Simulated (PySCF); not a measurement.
Os, quintet (core potentials on Os).

PySCF was given this input:
```python
from pyscf import gto, scf, dft

mol = gto.M(
    atom='''
Os    0.00000000    0.00000000    0.00000000
''',
    basis='def2-svp',
    ecp={'Os': 'def2-svp'},
    spin=4,
    verbose=4,
)

mf = dft.UKS(mol)
mf.xc = 'pbe'
mf.kernel()
mf.analyze()
```

**Question.** Estimate the total energy that PBE/def2-SVP run with PySCF returns for this input.

**Answer.** -90.586130 Ha

**Question.** What HOMO energy does PBE/def2-SVP give?

**Answer.** -4.87 eV

**Question.** Give the number of basis functions at the level PBE/def2-SVP.

**Answer.** 32

**Question.** What is the computed <S^2> (PBE/def2-SVP)?

**Answer.** 6.008

These values belong to the state on which the SCF converged, which isn't shown to be the lowest.
